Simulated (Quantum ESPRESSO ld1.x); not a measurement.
Results of a calculation; reference values are marked as such.
Species: Md+. Configuration: [Rn] 5f12.5 6d0.5 7s1 (fractional occupations, a model configuration). Code: ld1.x of Quantum ESPRESSO 7.5. Model: scalar-relativistic Kohn-Sham, LDA (Slater exchange, Perdew-Zunger correlation), spin-polarised, spherical densities, point nucleus; open shells are filled with parallel spins first. Some entries of the table are withheld. Estimate them.

| orbital | occ. | eigenvalue (hartree) | <r> (bohr) |
|---|---|---|---|
| 1s up | 1 | -5387.29 | 0.01177 |
| 1s down | 1 | -5387.29 | 0.01177 |
| 2s up | 1 | -1045.54 | 0.04941 |
| 2s down | 1 | -1045.54 | 0.04941 |
| 2p up | 3 | -834.197 | 0.04752 |
| 2p down | 3 | -834.197 | 0.04752 |
| 3s up | 1 | -271.750 | 0.1279 |
| 3s down | 1 | -271.742 | 0.1279 |
| 3p up | 3 | -214.404 | 0.1347 |
| 3p down | 3 | -214.395 | 0.1347 |
| 3d up | 5 | -172.200 | 0.1231 |
| 3d down | 5 | -172.193 | 0.1231 |
| 4s up | 1 | -73.0131 | 0.2745 |
| 4s down | 1 | -73.0069 | 0.2745 |
| 4p up | 3 | -54.3879 | 0.3005 |
| 4p down | 3 | -54.3821 | 0.3005 |
| 4d up | 5 | -38.3186 | 0.3104 |
| 4d down | 5 | -38.3122 | 0.3104 |
| 4f up | 7 | -22.1597 | 0.2996 |
| 4f down | 7 | -22.1511 | 0.2996 |
| 5s up | 1 | -17.1184 | 0.5548 |
| 5s down | 1 | -17.0944 | 0.5546 |
| 5p up | 3 | -11.1130 | 0.6317 |
| 5p down | 3 | -11.0838 | 0.6315 |
| 5d up | 5 | -5.57574 | 0.7288 |
| 5d down | 5 | -5.54315 | 0.7285 |
| 6s up | 1 | -2.63978 | 1.220 |
| 6s down | 1 | -2.60976 | 1.221 |
| 6p up | 3 | -1.26683 | 1.568 |
| 6p down | 3 | -1.23921 | 1.566 |
| 5f up | 7 | (1) | (2) |
| 5f down | 5.5 | (3) | (4) |
| 7s up | 1 | -0.40066 | 3.317 |
| 7s down | 0 | -0.36188 | 3.356 |
| 6d up | 0.5 | -0.27522 | 2.840 |
| 6d down | 0 | -0.24085 | 2.858 |

Answer. 
(1) 5f up eigenvalue (hartree): -0.56286
(2) 5f up <r> (bohr): 1.064
(3) 5f down eigenvalue (hartree): -0.52991
(4) 5f down <r> (bohr): 1.065

The run behind this took 1.2 s of wall time on one thread (processor not recorded).
